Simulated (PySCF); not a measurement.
Ligands exchanged one at a time, C OCH3-SiH3. Isolated molecules, 0 K electronic values unless said otherwise. One relaxed conformer stands for each flexible species; it need not be the lowest. Strings in code marks are SMILES.

These are PySCF with B3LYP-D3(BJ)/def2-TZVP // PBE0-D4/def2-SVP values and carry that method's errors. All candidates: neutral, multiplicity 1. B3LYP has the VWN-RPA correlation part, as in Gaussian. Delta-SCF ions had no search for a lower state. 

HOMO–LUMO gap: 7.69 eV
HOMO: -7.08 eV
vertical ionisation energy (Delta-SCF): 9.08 eV

**Question.** Which member has these values?
A. `COC([SiH3])([SiH3])[SiH3]` (C–O–C–Si torsion 64°)
B. `[SiH3]C([SiH3])([SiH3])[SiH3]`
C. `COC(OC)(OC)OC`
D. `COC([SiH3])(OC)OC`

**Answer.** D, `COC([SiH3])(OC)OC`. The others give `COC(OC)(OC)OC`: 8.83 eV, -7.72 eV, 9.73 eV; `COC([SiH3])([SiH3])[SiH3]` (C–O–C–Si torsion 64°): 6.82 eV, -6.99 eV, 8.94 eV; `[SiH3]C([SiH3])([SiH3])[SiH3]`: 8.15 eV, -8.62 eV, 10.37 eV
